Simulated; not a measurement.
**Br⁻ ··· C2H3N**

The pair of Br⁻ (SMILES [Br-], atom 1) and C2H3N (SMILES CC#N, atoms 2–7), both closed shells, in one local arrangement (a lower one may exist), relaxed at PBE0-D4/def2-TZVPD:

```
7
angstrom
Br -0.1983 0.0845 -3.2946
C -0.1094 0.2899 0.2101
C 0.3248 -0.6394 1.2281
N 0.6684 -1.3723 2.0478
H 0.0028 -0.1048 -0.8159
H -1.1637 0.5327 0.3529
H 0.4753 1.2093 0.2717
```

Basis: def2-TZVPPD, with def2-QZVPPD for the basis limit; cores frozen in the correlated methods. Filled d shells of the heavier atoms are correlated. The def2 sets are not built for correlating such inner shells, so the correlated values are less sure here. B3LYP uses VWN-RPA correlation. Extrapolation: Hartree–Fock as exp(−7.88 √X), correlation as X^−2.97. Interaction energies count from these two fragments, frozen as in the pair, with the counterpoise correction; negative means bound.

Problem. What is the interaction energy by CCSD(T) at an estimated basis limit (MP2 extrapolated from triple and quadruple zeta, plus CCSD(T) − MP2 in triple zeta)? (Judge from chemistry; the value comes from the calculation.)

Solution. Computed: -12.98 kcal/mol. Hartree–Fock alone gives -10.12 kcal/mol at the basis limit. It counts from the two fragments frozen as in the pair.

The same quantity by other methods in triple zeta, and each one's difference from that estimate:
```json
{"method": "PBE-D4", "E_int (kcal/mol)": "-14.20", "difference": "-1.22"}
{"method": "revPBE-D4", "E_int (kcal/mol)": "-13.67", "difference": "-0.69"}
{"method": "BLYP-D4", "E_int (kcal/mol)": "-13.26", "difference": "-0.28"}
{"method": "r2SCAN-D4", "E_int (kcal/mol)": "-13.68", "difference": "-0.70"}
{"method": "B97M-V", "E_int (kcal/mol)": "-13.13", "difference": "-0.15"}
{"method": "PBE0-D4", "E_int (kcal/mol)": "-13.90", "difference": "-0.92"}
{"method": "B3LYP-D4", "E_int (kcal/mol)": "-13.33", "difference": "-0.35"}
{"method": "HSE06-D4", "E_int (kcal/mol)": "-13.93", "difference": "-0.95"}
{"method": "wB97X-V", "E_int (kcal/mol)": "-12.99", "difference": "-0.01"}
{"method": "wB97M-V", "E_int (kcal/mol)": "-13.04", "difference": "-0.06"}
{"method": "B2PLYP", "E_int (kcal/mol)": "-12.06", "difference": "0.91"}
{"method": "HF", "E_int (kcal/mol)": "-10.07", "difference": "2.91"}
{"method": "MP2", "E_int (kcal/mol)": "-12.36", "difference": "0.62"}
{"method": "CCSD", "E_int (kcal/mol)": "-11.74", "difference": "1.24"}
{"method": "CCSD(T)", "E_int (kcal/mol)": "-12.14", "difference": "0.84"}
```
Differences are method less estimate.

Problem. Which atoms make the shortest contact between the fragments?

Solution. Br1 and H5, 2.49 Å apart.

Energy to bend the free fragments (PBE0-D4 minima) into their shapes in the pair, CCSD(T)/def2-TZVPPD: C2H3N 0.24 kcal/mol. This must be added to the interaction energy to get the binding energy from relaxed fragments.

Basis-set superposition shift (counterpoise-corrected less uncorrected): CCSD(T) 1.25; MP2 1.20; HF 0.10; PBE0-D4 0.13; wB97M-V 0.11 kcal/mol.

The T1 diagnostic stays at or below 0.013.

For scale, one of the runs: CCSD(T)/def2-TZVPPD, 219 basis functions, launched by `dft run in.yaml --threads 4 --pin off --events-out ev --progress --plain --max-ram 9574MiB`. Hardware: 4 CPU threads of an AMD EPYC 9R14, shared host. Wall time 59 s; peak host memory 3.5 GiB.
